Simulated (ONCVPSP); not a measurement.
**Debugging a pseudopotential input (neodymium, ONCVPSP 4.0.1)**

Command:

```bash
oncvpspr.x < Nd.dat > Nd.out
```

Input:

```
# ATOM AND REFERENCE CONFIGURATION
# atsym  z   nc   nv     iexc    psfile
  Nd 60.00   10    4        3      upf
#
#   n    l    f
    1    0    2.00
    2    0    2.00
    2    1    6.00
    3    0    2.00
    3    1    6.00
    3    2   10.00
    4    0    2.00
    4    1    6.00
    4    2   10.00
    4    3    3.00
    5    0    2.00
    5    1    6.00
    5    2    1.00
    6    0    0.00
#
# PSEUDOPOTENTIAL AND OPTIMIZATION
# lmax
    3
#
#   l,   rc,      ep,       ncon, nbas, qcut
    0    2.05    0.00    3    6    5.30
    1    1.65    0.00    5    9    5.10
    2    3.05    0.00    3    6    4.10
    3    2.45    0.27    4    7    4.90
#
# LOCAL POTENTIAL
# lloc, lpopt,  rc(5),   dvloc0
    4    5    1.30    4.00
#
# VANDERBILT-KLEINMAN-BYLANDER PROJECTORs
# l, nproj, debl
    0    2    2.20
    1    2    2.70
    2    2    1.20
    3    2    0.50
#
# MODEL CORE CHARGE
# icmod, fcfact, rcfact
    0    0.00    0.00
#
# LOG DERIVATIVE ANALYSIS
# epsh1, epsh2, depsh
   -3.00    5.00    0.02
#
# OUTPUT GRID
# rlmax, drl
    6.00    0.01
#
# TEST CONFIGURATIONS
# ncnf
    4
# nvcnf
#   n    l    f
    4
    5    0    2.00
    5    1    6.00
    5    2    1.00
    6    0    2.00
#
    4
    5    0    2.00
    5    1    6.00
    5    2    1.00
    6    0    1.00
#
    4
    5    0    2.00
    5    1    6.00
    5    2    1.00
    6    0    0.00
#
    4
    5    0    2.00
    5    1    6.00
    5    2    2.00
    6    0    1.00
#
```

This is an input that runs to its end, with one change: occupation of the last valence shell set to 0.00. The unchanged file is no sound one. Note: ghosts flagged at negative energy: f7/2 at -5.0 eV, f5/2 at -5.1 eV; GHOST(+) flagged for d5/2 at 52.7 eV, s at 56.1 eV, p3/2 at 192.1 eV. A true bound ghost makes a file unfit for plane-wave use.

**Question.** How does the run end?

**Answer.** The program refuses the input: "test_data: f <= 0.0, reference configuration line 14".

```
ONCVPSP  (Optimized Norm-Conservinng Vanderbilt PSeudopotential)
relativistic version 4.0.1

test_data: f <= 0.0, reference configuration line  14
ERROR: test_data found   1 ERROR; stopping
```
